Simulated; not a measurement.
Calculated with an electronic-structure code (gas phase, PBE0-D4/def2-TZVP geometries, no zero-point term in ΔE). CCSD(T)/CBS is the MP2 limit (def2-TZVPP, def2-QZVPP) plus CCSD(T) − MP2 in def2-TZVPP, frozen cores. Functionals use def2-TZVPP. HSE06 is defined as in plane-wave codes. Each species was taken in one conformer, which may not be the lowest. Close contacts that the SMILES don't draw, and that count in the energies: H···Al 1.92 Å in `B[S][Al]([F])[F]`; Al···F 1.99 Å in `[F][Al]([F])[S][AlH2]`.

Reaction (redistribution): `[AlH2][SiH]([SiH3])Cl` + `B[S][Al]([F])[F]` → `[F][Al]([F])[S][AlH2]` + `B[SiH]([SiH3])Cl`

| level | ΔE (kJ/mol) |
| --- | --- |
| HSE06-D4 | -22.0 |
| PBE-QIDH | -28.7 |

Problem. What does CCSD(T)/CBS give? (Estimate.)

Solution. The program gave: -29.9 kJ/mol. The listed levels differ from it by 7.9, 1.2 kJ/mol.

Largest T1 diagnostic among the species: 0.015.

From BLYP to BHLYP (50 % exact exchange), in def2-TZVPP and without D4, ΔE moves by −14.8 kJ/mol. Leaving LDA and LC-ωPBE aside and taking each functional with its dispersion term where it has one, the values, not all of them listed here, spread over 24.7 kJ/mol, from BHLYP-D4 to revPBE-D4. In def2-TZVPP, CCSD(T) changes the Hartree–Fock value by +21.5 kJ/mol (the triples alone add +3.8 kJ/mol) and MP2 changes it by +19.1 kJ/mol.

CCSD(T)/CBS has its own doubt, a few kJ/mol and more with outer-core shells, so smaller differences from it don't rank the levels.

Wall-clock times of runs on species here (7 to 10 atoms): revPBE-D4/def2-TZVPP single point (4 runs), 2.6 to 3.9 s each; PBE0-D4/def2-TZVPP single point (4 runs), 3.6 to 6.5 s each; MP2/def2-QZVPP single point (4 runs), 22 to 35 s each; CCSD(T)/def2-TZVPP single point (4 runs), 70 s to 8.1 min each. They ran on 2 threads of various Arm Neoverse and Intel Xeon processors. The hosts were shared, and the program was a development build.
